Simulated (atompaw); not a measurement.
# Po: PAW (atompaw) pseudisation with PBE, scalar-relativistic reference atom.

| Quantity | Value |
| --- | --- |
| Element | polonium |
| Generator | atompaw 4.2.0.5 |
| Type | PAW |
| Functional | PBE |
| Relativity | scalar-relativistic |
| Frozen core | [Xe] 4f14 5d10 |
| Valence charge | 6 |
| Reference configuration | 6s2 6p3.5 (charge +0.5) |
| Partial waves | 6s (bound): rc 2.50 bohr; 6s channel at -0.55 Ry: rc 2.50 bohr; 6p (bound): rc 2.50 bohr; 6p channel at 1.65 Ry: rc 2.50 bohr; 6d channel at 0.05 Ry: rc 2.50 bohr; 6d channel at 1.65 Ry: rc 2.15 bohr |
| Local potential | vpsmatchnc scheme with l = 3 at 0 Ry, radius 2.25 bohr |
| Core correction | smooth core density matched at 1.85 bohr |
| Augmentation charge | sinc compensation charge, radius 2.15 bohr; PAW radius 2.50 bohr; waves and projectors: custom rrkj gramschmidtortho |

All-electron outer shells of the reference configuration (PBE, scalar-relativistic, ld1.x):

```csv
shell,level (eV),outermost node (bohr),outermost maximum (bohr)
5d,-37.33,0.50,0.99
6s,-20.81,0.96,1.79
6p,-9.17,1.11,2.27
```

Calculated quality:

| Quantity | Value |
| --- | --- |
| Cutoffs needed | 6 Ry and 12 Ry (the cutoffs (Ry, on a coarse ladder) from which the occupation-weighted sum of valence levels, in a spherical-Bessel basis at the reference potential, stays within 10 and 1 mRy of its value at 400 Ry) |
| Ghost test | ghost states, extra bound levels that the all-electron valence spectrum of the same l lacks: s at -368.0 eV, p at -33.2 eV; a true bound ghost makes a file unfit for plane-wave use (spherical-Bessel basis up to 400 Ry, 20 bohr box) |
| Lowest eigenvalue of the overlap operator | 0.07 (s channel) |
| Overlap eigenvalues printed by atompaw (projector basis) | 0.000235, 0.000526, 0.119, 1.88, 4.29, 1.14e+04 |
| Share of each valence orbital outside the PAW sphere | 6s 22 %, 6p 53 % |

Generation and tests took about 19 s on one core of a shared server CPU.
